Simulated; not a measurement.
All-electron atom: Og12+ in [Rn] 5f14 6d6 (not the ground configuration). Method: scalar-relativistic Kohn-Sham, PBE, spin-polarised, spherical densities, finite nucleus; open shells are filled with parallel spins first (spin-orbit coupling, left out, can overturn this in heavy ions); Fermi nuclear charge, rms radius 6.14 fm (estimated from 0.836 A^(1/3) + 0.57 fm); computed with a radial shooting solver on a logarithmic mesh with Libxc functionals.

Radial electron density D(r) = 4 pi r^2 rho(r):

```
   r/bohr * D(r) (the largest magnitude, 253, reaches the edge; | marks zero)
0.0004929 |          *
0.0006575 |             *
0.0008769 |                  *
  0.00117 |                       *
  0.00156 |                            *
 0.002064 |                                 *
 0.002753 |                                      *
 0.003672 |                                         *
 0.004897 |                                         *
 0.006531 |                                       *
 0.008711 |                                   *
  0.01162 |                                 *
   0.0155 |                                      *
  0.02067 |                                                *
  0.02757 |                                                      *
  0.03677 |                                                 *
  0.04865 |                                          *
  0.06489 |                                                *
  0.08654 |                                                      *
   0.1154 |                                           *
    0.154 |                                      *
   0.2053 |                                          *
   0.2739 |                           *
   0.3653 |                 *
   0.4872 |                  *
   0.6498 |           *
   0.8597 |      *
    1.147 |   *
    1.529 |*
     2.04 *
    2.721 *
```

D(r) has 5 maxima, at r = 0.00434, 0.0282, 0.0838, 0.196, 0.446 bohr, and minima at 0.0109, 0.0506, 0.142, 0.365 bohr, inside which lie 1.75, 10.38, 30.20, 62.69 electrons.

The run behind this took 0.58 s (wall time) on one thread (processor not recorded).
